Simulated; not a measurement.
Input:
A basis named .json is the Basis Set Exchange file of that set.

Input:
```yaml
crystal:
  periodic: [false, false, false]
  atoms:
    - {symbol: Ge, position_ang: [-0.01426658, -0.01909977, 0.97225137]}
    - {symbol: I, position_ang: [1.17561757, -1.89115665, -0.31358715]}
    - {symbol: I, position_ang: [-1.16700379, 1.90268858, -0.27343255]}
basis:
  gaussian:
    orbitals: def2-TZVPPD.json
total_charge: 1
magnetization: {spin_polarized: true, initial_magnetization: 1}
correlation: {method: ccsd_t, electrons: outside_noble_gas}
```

Task: What final total energy does it print?

Result: -2668.86450 Eh (CCSD(T)/def2-TZVPPD). The basis has 172 functions.

This state (charge 1, doublet) is run at the relaxed geometry of the species with charge 0 and multiplicity 3.
